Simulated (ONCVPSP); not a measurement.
**Scattering properties, ONCV potential for vanadium (V)**

* Element: vanadium (V)
* Generator: ONCVPSP 4.0.1
* Type: optimised norm-conserving Vanderbilt (ONCV)
* Functional: BLYP
* Relativity: scalar-relativistic
* Frozen core: [Ne]
* Valence charge: 13
* Reference configuration: 3s2 3p6 3d3 (charge +2)
* Partial waves: 3s: rc 1.00 bohr, ncon 4, nbas 8, qcut 8.5 1/bohr, 2 projectors, debl 1.9 Ha; 3p: rc 1.50 bohr, ncon 4, nbas 7, qcut 11.5 1/bohr, 2 projectors, debl 3.4 Ha; 3d: rc 1.30 bohr, ncon 4, nbas 8, qcut 10.5 1/bohr, 3 projectors, debl 0.4 Ha
* Local potential: polynomial inside 0.90 bohr (lpopt 5, dvloc0 0 Ha)
* Core correction: none

In the s channel the program set the typed energies aside and used -3.183, 0.250 Ha. In the d channel the program set the typed energies aside and used -0.784, 0.250, 0.650 Ha.

The phase is arctan(r·R′/R) of the radial function R(r), unwrapped; energies in Ha, scanned from -5 to 5 Ha. A pole is an energy at which the radial function vanishes at the test radius. The pseudo phase is shifted by a multiple of π to meet the all-electron one at the reference energy, and phase errors are pseudo minus all-electron; the curves can meet again beyond the range given. Levels narrower than the energy grid can be missing from the lists of poles.

```json
{"channel": "s", "radius (bohr)": "1.01", "reference energy (Ha)": "-3.18", "poles, all-electron": "1.56", "poles, pseudo": "1.56", "unbroken range about the reference energy with phases within 0.05 rad": "the whole range", "phase error 1 Ha above the reference energy (rad)": "-0.000"}
{"channel": "p", "radius (bohr)": "1.52", "reference energy (Ha)": "-2.22", "poles, all-electron": "-1.51", "poles, pseudo": "-1.51", "unbroken range about the reference energy with phases within 0.05 rad": "the whole range", "phase error 1 Ha above the reference energy (rad)": "-0.000"}
{"channel": "d", "radius (bohr)": "1.32", "reference energy (Ha)": "-0.78", "poles, all-electron": "0.71", "poles, pseudo": "0.71", "unbroken range about the reference energy with phases within 0.05 rad": "the whole range", "phase error 1 Ha above the reference energy (rad)": "-0.000"}
```

Phases in the d channel:

```csv
E (Ha),all-electron,pseudo
-4.96,1.202,1.202
-4.72,1.185,1.185
-4.48,1.166,1.166
-4.24,1.144,1.144
-4.00,1.119,1.119
-3.76,1.089,1.089
-3.52,1.053,1.053
-3.28,1.010,1.010
-3.04,0.956,0.956
-2.80,0.887,0.887
-2.56,0.796,0.796
-2.32,0.673,0.673
-2.08,0.503,0.503
-1.84,0.268,0.268
-1.60,-0.041,-0.041
-1.36,-0.386,-0.386
-1.12,-0.700,-0.700
-0.88,-0.944,-0.944
-0.64,-1.121,-1.121
-0.40,-1.251,-1.251
-0.16,-1.348,-1.348
0.08,-1.425,-1.425
0.32,-1.487,-1.487
0.56,-1.540,-1.540
0.80,-1.587,-1.587
1.04,-1.630,-1.630
1.28,-1.671,-1.671
1.52,-1.711,-1.711
1.76,-1.752,-1.752
2.00,-1.796,-1.796
2.24,-1.844,-1.844
2.48,-1.898,-1.898
2.72,-1.961,-1.961
2.96,-2.039,-2.039
3.20,-2.137,-2.137
3.44,-2.265,-2.265
3.68,-2.437,-2.438
3.92,-2.668,-2.671
4.16,-2.960,-2.965
4.40,-3.283,-3.290
4.64,-3.579,-3.588
4.88,-3.815,-3.825
```

Time and hardware: the ONCVPSP run behind this took 4.7 s of wall time on one thread (processor not recorded).
